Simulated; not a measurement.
The numbers below are computed, except where a source is named.
Neutral lead, 82 electrons, occupied as [Hg] 6p2.

Code: a radial shooting solver on a logarithmic mesh with Libxc functionals. Model: Dirac Kohn-Sham, exchange-only B88, spin-unpolarised, spherical densities, finite nucleus; open shells fill j = l - 1/2 first; Fermi nuclear charge, rms radius 5.5012 fm.

Energy parts (eV):
total: -569244.02
kinetic: 662069.28
electron-nucleus: -1440480.15
Hartree: 219691.12
exchange: -10524.27

Orbitals (lengths in bohr, moments of r in powers of bohr; <r^-3> diverges for s and p1/2; r(90%) holds 90 % of the orbital's charge):
orbital  occ.  eigenvalue (eV)  <r^-3>  r(90%)   <1/r>
1s1/2       2        -87923.30       -  0.0294   101.2
2s1/2       2        -15712.04       -   0.105   25.04
2p1/2       2        -15096.25       -  0.0918   25.01
2p3/2       4        -12906.38   23390   0.104   19.97
3s1/2       2        -3769.383       -   0.256   9.184
3p1/2       2        -3489.778       -   0.248   9.100
3p3/2       4        -3001.212    5524   0.270   7.780
3d3/2       4        -2538.749   969.5   0.244   7.681
3d5/2       6        -2434.758   791.4   0.251   7.387
4s1/2       2        -851.3118       -   0.551   3.901
4p1/2       2        -730.0005       -   0.560   3.793
4p3/2       4        -610.3771    1358   0.608   3.336
4d3/2       4        -412.0775   216.3   0.633   3.139
4d5/2       6        -389.7513   172.4   0.649   3.036
5s1/2       2        -141.4838       -    1.22   1.620
4f5/2       6        -133.0276   37.88   0.716   2.695
4f7/2       8        -127.9960   35.88   0.726   2.656
5p1/2       2        -100.0260       -    1.32   1.497
5p3/2       4         -77.6331   250.1    1.45   1.328
5d3/2       4         -20.5804   25.69    1.95   1.029
5d5/2       6         -18.0097   19.77    2.04  0.9876
6s1/2       2         -10.4144       -    3.48  0.5478
6p1/2       2          -3.3058       -    4.94  0.4062
6p3/2       0          -2.0209   12.66    6.05  0.3362

The highest occupied level is 6p1/2 at -3.306 eV. The electron density at the nucleus is 2.737e+06 e/bohr^3.

Cost: the run behind this took 0.23 s (wall time) on one thread (processor not recorded).
